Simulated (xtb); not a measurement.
C3H3, doublet, from a rough starting geometry.

xtb was given this input:
```
$ xtb mol.xyz --gfn 2 --uhf 1 --opt vtight --json

# file mol.xyz
6

C      0.19006074    -0.02383483     0.95513309
C      0.15082265    -0.67220770    -0.36604206
C      0.07732581     0.65971791    -0.32868481
H     -0.72633405    -0.01997763     1.58522882
H      0.15236036    -1.65398423    -0.88965394
H      0.12202530     1.62344819    -0.90810031
```

Q: What total energy at the end of the optimisation does xtb with GFN2-xTB give?

A: -7.7503 Eh

Q: What is the computed dipole moment (GFN2-xTB)?

A: 1.48 D
